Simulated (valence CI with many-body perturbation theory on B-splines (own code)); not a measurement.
**Sensitivity of CI+MBPT for Rn LXIV**

Calculated by relativistic CI+MBPT: five valence electrons over a frozen Dirac-Fock core [Ar], radial functions for each j: 6 s, 6 p, 5 d, 5 f, 1 g, with the one-electron correlation potential Σ1 (screened to all orders), the two-electron term Σ2, the three-electron term Σ3, Breit, model QED; selected single and double excitations, second order for the rest, scaled by the run's own slope (own B-spline code, finite nucleus).

No measured spectrum was set against this ion. As an estimate, large intervals hold to a few tenths of a per cent, small ones and those within an open d or f shell to about a per cent. Among the levels kept, up to 420 cm⁻¹ of a level comes from second order outside the variational space, and about a tenth of that is noise between levels of different J, which matters for small intervals. The list stops below the first excitations out of the core. Only levels of the ground parity were solved; by the run's estimate the other parity begins above the list, which can be wrong where configurations are misplaced.

The reference run has the lowest level (3d3/2^4 3d5/2) J=5/2 and an ionisation energy of 6964.16 eV. Its largest variational space holds 10000 state functions.

Levels are named by their leading jj configuration (3d3/2^4 stands for four electrons in 3d with j = 3/2), which in mixed levels can hold well under half, so a name can repeat and another be missing. Letters in brackets count levels of one name in rising energy.

Changed runs:
A. selection threshold (hartree) 2e-08 → 2e-07
B. size limit of the variational space 10000 → 1500; Breit term on → off; QED terms on → off
C. hole-hole ladder in Σ2 on → off
D. scale of Σ2 1 → 3 (bad on purpose)

Excitation energies of the reference run in cm⁻¹, and shifts in cm⁻¹:

```csv
Level,Reference,A,B,C,D
(3d3/2^3 3d5/2^2) J=5/2 [a],1047370,0,+19287,-5177,+15236
(3d3/2^3 3d5/2^2) J=7/2 [a],1153760,0,+29515,-4897,+11711
(3d3/2^3 3d5/2^2) J=11/2,1159800,0,+50077,-9191,+18500
(3d3/2^3 3d5/2^2) J=3/2 [a],1177750,0,+16758,-785,+7352
(3d3/2^3 3d5/2^2) J=9/2,1222050,0,+38098,-6117,+11675
(3d3/2^3 3d5/2^2) J=5/2 [b],1265110,0,+28964,-1533,+3547
(3d3/2^3 3d5/2^2) J=7/2 [b],1304930,0,+30127,-2896,+4625
(3d3/2^3 3d5/2^2) J=1/2,1316120,-3.4,+19956,+851,-301
(3d3/2^3 3d5/2^2) J=3/2 [b],1495020,0,+14805,+8920,-4409
(3d3/2^2 3d5/2^3) J=5/2 [a],2189530,0,+38359,-6521,+24875
(3d3/2^2 3d5/2^3) J=11/2,2273310,0,+69113,-12712,+29933
(3d3/2^2 3d5/2^3) J=7/2 [a],2276480,0,+49531,-7960,+22106
Ionisation energy (eV),6964.16,0,+3.64,-0.59,+22.67
```

Cost: 5 timed runs behind this took 12 to 18 s of wall time each (median 17 s), on one thread of Intel Xeon 6975P-C (Granite Rapids). The hosts were shared, so the times are rough.
